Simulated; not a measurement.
`CS[SiH2][SeH]` + `SBBCl` → `ClBB[SeH]` + `CS[SiH2]S`  (redistribution)

Gas-phase electronic energies from the program, PBE0-D4/def2-TZVP geometries. CCSD(T)/CBS is the MP2 limit (def2-TZVPP, def2-QZVPP) plus CCSD(T) − MP2 in def2-TZVPP, frozen cores. Functionals use def2-TZVPP. B3LYP here is the variant with VWN-RPA as its local correlation; programs differ in this. For Se outer-core shells are correlated without core-valence functions, which leaves a few kJ/mol of doubt a bond. Scalar relativity is left out up to krypton. One conformer a species, not always the lowest.

`CS[SiH2][SeH]`:

Cartesian coordinates in Å:
```
C -0.931 0.586 -1.343
S 0.831 0.157 -1.408
Si 1.084 -0.671 0.525
Se 0.574 0.835 2.172
H -1.152 1.144 -2.252
H -1.550 -0.311 -1.315
H -1.139 1.214 -0.476
H 0.208 -1.847 0.760
H 2.514 -1.052 0.583
H -0.438 -0.055 2.754
```

`SBBCl`:

Z-matrix (Å, degrees):
```
B
B 1 1.670
S 1 1.769 2 120.8
H 1 1.196 2 120.5 3 179.7
Cl 2 1.748 1 119.4 3 89.3
H 2 1.196 1 124.9 3 -93.0
H 3 1.345 1 99.6 2 180.0
```

`ClBB[SeH]`:

Z-matrix (Å, degrees):
```
B
B 1 1.665
Cl 1 1.749 2 119.6
H 1 1.196 2 124.7 3 -178.3
Se 2 1.905 1 120.7 3 -88.3
H 2 1.195 1 121.7 3 92.3
H 5 1.470 2 97.7 1 -179.6
```

`CS[SiH2]S`:

```xyz
10

C    -0.282    1.036    1.347
S    -0.257   -0.773    1.203
Si   -0.318   -0.974   -0.905
S     1.302   -0.005   -1.908
H     0.531    1.478    0.771
H    -0.144    1.270    2.402
H    -1.238    1.440    1.013
H    -1.511   -0.317   -1.498
H    -0.334   -2.437   -1.145
H     2.253   -0.718   -1.281
```

```json
{"level": "PBE-D4", "ΔE (kcal/mol)": "1.3", "difference from CCSD(T)/CBS": "0.5"}
{"level": "r2SCAN-D4", "ΔE (kcal/mol)": "1.1", "difference from CCSD(T)/CBS": "0.3"}
{"level": "B3LYP-D4", "ΔE (kcal/mol)": "1.4", "difference from CCSD(T)/CBS": "0.6"}
{"level": "ωB97X-V", "ΔE (kcal/mol)": "1.3", "difference from CCSD(T)/CBS": "0.5"}
{"level": "r2SCAN", "ΔE (kcal/mol)": "1.1", "difference from CCSD(T)/CBS": "0.3"}
{"level": "PBE0", "ΔE (kcal/mol)": "1.4", "difference from CCSD(T)/CBS": "0.6"}
{"level": "MP2/def2-TZVPP", "ΔE (kcal/mol)": "0.5", "difference from CCSD(T)/CBS": "-0.3"}
{"level": "SCS-MP2/def2-TZVPP", "ΔE (kcal/mol)": "0.6", "difference from CCSD(T)/CBS": "-0.2"}
{"level": "CCSD/def2-TZVPP", "ΔE (kcal/mol)": "0.6", "difference from CCSD(T)/CBS": "-0.2"}
{"level": "CCSD/CBS(def2)", "ΔE (kcal/mol)": "0.9", "difference from CCSD(T)/CBS": "0.1"}
{"level": "CCSD(T)/CBS", "ΔE (kcal/mol)": "0.8", "difference from CCSD(T)/CBS": "0"}
```

Largest T1 diagnostic among the species: 0.015.

In def2-TZVPP, CCSD(T) changes the Hartree–Fock value by −0.8 kcal/mol (the triples alone add −0.1 kcal/mol) and MP2 changes it by −0.8 kcal/mol.

CCSD(T)/CBS has its own doubt, a few kJ/mol and more with outer-core shells, so smaller differences from it don't rank the levels.

Wall times of runs on species here (7 to 10 atoms): PBE-D4/def2-TZVPP single point (4 runs), 1.2 to 3.5 s each; B3LYP-D4/def2-TZVPP single point (4 runs), 2.2 to 6.5 s each; r2SCAN-D4/def2-TZVPP single point (4 runs), 2.2 to 6 s each; MP2/def2-QZVPP single point (4 runs), 8.5 to 30 s each; PBE0-D4/def2-TZVP relaxation (4 runs), 12 to 89 s each; CCSD(T)/def2-TZVPP single point (4 runs), 20 s to 4.8 min each. They ran on 2 to 4 threads of various AMD EPYC, Arm Neoverse and Intel Xeon processors. The hosts were shared with other jobs. The program was a development build.
